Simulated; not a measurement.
An input meant for GeH3(NHEt) (C2H9GeN) (charge 0, singlet).

```yaml
crystal:
  periodic: [false, false, false]
  atoms:
    - {symbol: Ge, position_ang: [0.266145, 1.797079, 1.190918]}
    - {symbol: H, position_ang: [0.373148, 1.804747, 2.721782]}
    - {symbol: H, position_ang: [1.575687, 2.263190, 0.536757]}
    - {symbol: H, position_ang: [-0.870072, 2.754675, 0.749612]}
    - {symbol: N, position_ang: [0.009668, 0.046184, 0.688889]}
    - {symbol: C, position_ang: [-0.167381, -0.280247, -0.719196]}
    - {symbol: C, position_ang: [-0.022122, -1.776148, -0.961011]}
    - {symbol: H, position_ang: [-0.666715, -0.444211, 1.273740]}
    - {symbol: H, position_ang: [-1.142331, 0.064012, -1.132995]}
    - {symbol: H, position_ang: [0.608568, 0.259036, -1.293730]}
    - {symbol: H, position_ang: [0.958587, -2.130229, -0.607067]}
    - {symbol: H, position_ang: [-0.123194, -2.019046, -2.030626]}
    - {symbol: H, position_ang: [-0.799987, -2.339062, -0.417073]}
basis:
  gaussian: {orbitals: cc-pVDZ, fitting: {mean_field: def2-universal-jkfit}, final_grid: {core_spheres: 5, valence_spheres: 4, degree: 11}}
magnetization: {spin_polarized: true, initial_magnetization: 1}
hamiltonian: {xc: {name: PBE-QIDH}}
accuracy: high
output: {forces: true}
```

```sh
$ dft run in.yaml --threads 4 --pin off --events-out ev --progress --plain --max-ram 3916MiB
```

It prints (some lines left out):

```
Error: a molecule whose nuclei and cores have a total charge of 60 cannot have a net charge of 0 together with 1 unpaired electrons
```

Task: What is wrong with this run?

Result: The number of unpaired electrons doesn't fit the electron count. The input was rejected before any iteration.

Cost: the calculation behind this (13 atoms in its input) lasted 0.05 s of wall time on 4 threads of Intel Xeon 6975P-C. The host was shared, and the program was a development build.
